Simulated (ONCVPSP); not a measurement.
# Building the ONCV potential for protactinium (PBE, scalar-relativistic).

* Element: Pa
* Generator: ONCVPSP 4.0.1
* Type: optimised norm-conserving Vanderbilt (ONCV)
* Functional: PBE
* Relativity: scalar-relativistic
* Frozen core: [Xe] 4f14 5d10
* Valence charge: 13
* Reference configuration: 5f2 6s2 6p6 6d1 7s2
* Partial waves: 6s+7s: rc 2.55 bohr, ncon 3, nbas 7, qcut 4.4 1/bohr, 3 projectors, debl 0.9 Ha; 6p: rc 1.95 bohr, ncon 3, nbas 6, qcut 3.9 1/bohr, 2 projectors, debl 2.2 Ha; 6d: rc 3.60 bohr, ncon 4, nbas 9, qcut 5.2 1/bohr, 2 projectors, debl 3.1 Ha; 5f: rc 1.55 bohr, ncon 4, nbas 9, qcut 11.6 1/bohr, 2 projectors, debl 1.8 Ha
* Local potential: polynomial inside 1.35 bohr (lpopt 5, dvloc0 1 Ha)
* Core correction: Teter function fitted to the true core (icmod 2), fcfact 0.75

Question: Estimate the cutoffs (Ha) at which the residual kinetic energy of the hardest occupied pseudo-wave falls to 1 and 0.1 mHa per electron.

Answer: 46 Ha and 53 Ha.

Question: Does the potential have ghost states?

Answer: Ghosts flagged at negative energy: s at -15.6 eV; GHOST(+) flagged for p at 64.4 eV, d at 115.7 eV. A true bound ghost makes a file unfit for plane-wave use.

Question: Which valence shell sets the plane-wave cutoff?

Answer: 5f: 46 Ha for 1 mHa per electron, against 23 Ha for 6p.

Its largest configuration-test error is -12 meV (5f2 6s2 6p6 6d1 7s0). 1 of 4 tests not solved or not reliable.

Run time: the ONCVPSP run behind this took 7 s of wall time on one thread (processor not recorded).
